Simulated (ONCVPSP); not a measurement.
## Logarithmic derivatives: Md (Z = 101), ONCV

| Quantity | Value |
| --- | --- |
| Element | Md |
| Generator | ONCVPSP 4.0.1 |
| Type | optimised norm-conserving Vanderbilt (ONCV) |
| Functional | PBE |
| Relativity | scalar-relativistic |
| Frozen core | [Xe] 4f14 5d10 |
| Valence charge | 23 |
| Reference configuration | 5f13 6s2 6p6 (charge +2) |
| Partial waves | 6s: rc 1.30 bohr, ncon 3, nbas 7, qcut 4.7 1/bohr, 3 projectors, debl 2.4 Ha; 6p: rc 2.60 bohr, ncon 4, nbas 8, qcut 4.4 1/bohr, 2 projectors, debl 3.6 Ha; d scattering state at 0.23 Ha: rc 2.60 bohr, ncon 4, nbas 8, qcut 4.3 1/bohr, 2 projectors, debl 1.7 Ha; 5f: rc 1.30 bohr, ncon 4, nbas 8, qcut 15.1 1/bohr, local |
| Local potential | the f channel |
| Core correction | Teter function fitted to the true core (icmod 2), fcfact 0.25 |

In the s channel the program set the typed energies aside and used -2.832, 0.250, 2.650 Ha. In the p channel the program set the typed energies aside and used -1.477, 0.050 Ha. In the d channel the program set the typed energies aside and used 0.050, 1.750 Ha.

The phase is arctan(r·R′/R) of the radial function R(r), unwrapped; energies in Ha, scanned from -4 to 5 Ha. A pole is an energy at which the radial function vanishes at the test radius. The pseudo phase is shifted by a multiple of π to meet the all-electron one at the reference energy, and phase errors are pseudo minus all-electron; the curves can meet again beyond the range given. Levels narrower than the energy grid can be missing from the lists of poles. Where the grid stepped over a known ghost or core level, its pole and its step of π were put in at the level’s energy.

```csv
channel,radius (bohr),reference energy (Ha),"poles, all-electron","poles, pseudo",unbroken range about the reference energy with phases within 0.05 rad,phase error 1 Ha above the reference energy (rad)
s,1.32,-2.83,1.14,"-3.55, 1.14",above -3.5,+0.000
p,2.63,-1.48,"-1.32, 2.34","-1.32, 2.29",below 3.5,-0.000
d,2.63,0.05,"0.19, 4.05","0.19, 4.06",below 1.4,-0.001
f,1.32,-0.75,0.64,0.67,below 3.6,+0.003
```

Note: ghosts flagged at negative energy: s at -96.6 eV, p at -120.5 eV; GHOST(+) flagged for d at 39.7 eV. A true bound ghost makes a file unfit for plane-wave use.

Phases in the p channel:

```
E (Ha)  all-electron  pseudo
 -3.98         1.387   1.387
 -3.50         1.366   1.366
 -3.02         1.335   1.334
 -2.54         1.280   1.280
 -2.06         1.136   1.136
 -1.58        -0.885  -0.885
 -1.10        -1.718  -1.718
 -0.62        -1.931  -1.932
 -0.14        -2.395  -2.395
  0.34        -3.810  -3.810
  0.82        -4.392  -4.393
  1.30        -4.563  -4.565
  1.78        -4.647  -4.650
  2.26        -4.704  -4.709
  2.74        -4.752  -4.763
  3.22        -4.805  -4.831
  3.70        -4.883  -4.971
  4.18        -5.059  -5.860
  4.66        -5.985  -7.521
```

Run time: the ONCVPSP run behind this took 6.9 s on one thread (processor not recorded).
